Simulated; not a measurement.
Cf2+, 96 electrons, occupied as [Rn] 5f10 (the NIST ground configuration).

Method: scalar-relativistic Kohn-Sham, SCAN, spin-polarised, spherical densities, finite nucleus; open shells are filled with parallel spins first (spin-orbit coupling, left out, can overturn this in heavy ions); meta-GGA in the generalised Kohn-Sham scheme; Fermi nuclear charge, rms radius 5.84 fm (estimated from 0.836 A^(1/3) + 0.57 fm); computed with a radial shooting solver on a logarithmic mesh with Libxc functionals.

Energy parts (eV):
| part | energy |
|---|---|
| total | -895723.11 |
| kinetic | 1082832.76 |
| electron-nucleus | -2293208.91 |
| Hartree | 329106.03 |
| exchange-correlation | -14452.99 |

Orbitals (lengths in bohr, moments of r in powers of bohr; r(max) is where P^2 peaks):
\begin{tabular}{lrrrr}
orbital & occ. & eigenvalue (eV) & <r> & r(max) \\ \hline
1s up & 1 & -135640.8 & 0.01240 & 0.007209 \\
1s down & 1 & -135640.8 & 0.01240 & 0.007209 \\
2s up & 1 & -26046.75 & 0.05196 & 0.04367 \\
2s down & 1 & -26046.71 & 0.05196 & 0.04367 \\
2p up & 3 & -21127.77 & 0.04935 & 0.03806 \\
2p down & 3 & -21127.74 & 0.04935 & 0.03806 \\
3s up & 1 & -6735.122 & 0.1342 & 0.1241 \\
3s down & 1 & -6734.676 & 0.1342 & 0.1241 \\
3p up & 3 & -5385.053 & 0.1400 & 0.1285 \\
3p down & 3 & -5384.535 & 0.1400 & 0.1285 \\
3d up & 5 & -4321.406 & 0.1279 & 0.1056 \\
3d down & 5 & -4320.935 & 0.1279 & 0.1055 \\
4s up & 1 & -1796.712 & 0.2888 & 0.2757 \\
4s down & 1 & -1796.338 & 0.2888 & 0.2757 \\
4p up & 3 & -1355.527 & 0.3136 & 0.2974 \\
4p down & 3 & -1355.204 & 0.3136 & 0.2975 \\
4d up & 5 & -948.6079 & 0.3246 & 0.3001 \\
4d down & 5 & -948.2118 & 0.3245 & 0.3001 \\
4f up & 7 & -533.2947 & 0.3158 & 0.2580 \\
4f down & 7 & -532.6556 & 0.3157 & 0.2580 \\
5s up & 1 & -421.1364 & 0.5907 & 0.5640 \\
5s down & 1 & -419.2742 & 0.5899 & 0.5636 \\
5p up & 3 & -281.4352 & 0.6668 & 0.6307 \\
5p down & 3 & -279.1023 & 0.6664 & 0.6295 \\
5d up & 5 & -143.5729 & 0.7717 & 0.7034 \\
5d down & 5 & -141.0177 & 0.7727 & 0.7018 \\
5f up & 7 & -19.3183 & 1.168 & 0.8728 \\
5f down & 3 & -16.9966 & 1.196 & 0.8775 \\
6s up & 1 & -70.9184 & 1.310 & 1.191 \\
6s down & 1 & -69.8457 & 1.311 & 1.188 \\
6p up & 3 & -39.2911 & 1.647 & 1.445 \\
6p down & 3 & -38.0602 & 1.656 & 1.453 \\
\end{tabular}

The highest occupied level is 5f down at -16.997 eV. Spin moment in Bohr magnetons: 4.

The run behind this took 0.42 s on one thread of Arm Neoverse N1. The host was shared with other jobs.
